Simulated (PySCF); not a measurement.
Frontier levels across methods

Cyclohexylamine, C6H13N.
Geometry (PBE0-D3(BJ)/def2-SVP, Å), atoms numbered from 1 in this order:
```xyz
20
C6H13N angstrom
N      2.2536   -0.4277    0.1341
C      0.8389   -0.1551    0.3091
C      0.0161   -1.2673   -0.3344
C     -1.4829   -1.0553   -0.1559
C     -1.9234    0.3095   -0.6750
C     -1.1181    1.4314   -0.0280
C      0.3800    1.2118   -0.2108
H      2.4842   -0.4032   -0.8594
H      2.8094    0.3081    0.5671
H      0.6353   -0.1834    1.3973
H      0.2552   -1.2957   -1.4151
H      0.3380   -2.2351    0.0802
H     -2.0436   -1.8591   -0.6596
H     -1.7332   -1.1317    0.9178
H     -1.7779    0.3450   -1.7701
H     -3.0013    0.4588   -0.5008
H     -1.4169    2.4098   -0.4378
H     -1.3494    1.4664    1.0523
H      0.6351    1.2735   -1.2860
H      0.9542    2.0096    0.2914
```

Basis pcSseg-1 throughout (PySCF), one geometry. Isolated species at its PBE0-D3(BJ)/def2-SVP geometry (one conformer only).

**Question.** How do the orbital energies, the gap and the dipole change with the method?

**Answer.** 
| method | kind | HOMO (eV) | LUMO (eV) | gap (eV) | μ (D) | SCF cycles |
| --- | --- | --- | --- | --- | --- | --- |
| OPBE | GGA | -5.16 | 0.91 | 6.07 | 1.23 | 14 |
| PBE | GGA | -5.19 | 0.63 | 5.82 | 1.23 | 14 |
| KT2 | GGA | -5.37 | 0.55 | 5.92 | 1.18 | 14 |
| B97-2 | global hybrid | -6.43 | 1.50 | 7.93 | 1.29 | 12 |
| B3LYP | global hybrid | -6.44 | 1.15 | 7.59 | 1.28 | 13 |
| PBE0 | global hybrid | -6.70 | 1.47 | 8.17 | 1.31 | 12 |
| CAM-B3LYP | range-separated hybrid | -8.13 | 2.32 | 10.45 | 1.33 | 12 |
| LC-wPBE | range-separated hybrid | -9.52 | 3.66 | 13.19 | 1.38 | 12 |

The HOMO spans 4.37 eV, from OPBE down to LC-wPBE, and the gap runs from 5.82 eV (PBE) to 13.19 eV (LC-wPBE). Over the methods OPBE (0 %), PBE (0 %), KT2 (0 %), B97-2 (21 %), B3LYP (20 %), PBE0 (25 %), a straight line through the gap against the share of exact exchange rises by 0.89 eV for each 10 % (correlation coefficient 0.995). The dipole ranges from 1.18 D (KT2) to 1.38 D (LC-wPBE). This basis has no diffuse functions.

The vertical ΔSCF ionisation energy at wB97X-D/def2-SVPD is 9.07 eV; −ε(HOMO) comes closest to it with LC-wPBE (9.52 eV).

Timing: 9 timed runs behind this (inputs of 20 atoms) took 19 s to 1.8 min of wall time each (median 31 s), on one thread (processor not recorded). For example: B3LYP/pcSseg-1 NMR shielding, 19 s; B97-2/pcSseg-1 NMR shielding, 23 s; KT2/pcSseg-1 NMR shielding, 30 s; CAM-B3LYP/pcSseg-1 NMR shielding, 31 s; LC-wPBE/pcSseg-1 NMR shielding, 34 s; TDDFT wB97X-D/def2-SVPD, 1.8 min. Each time covers all that its run computed.
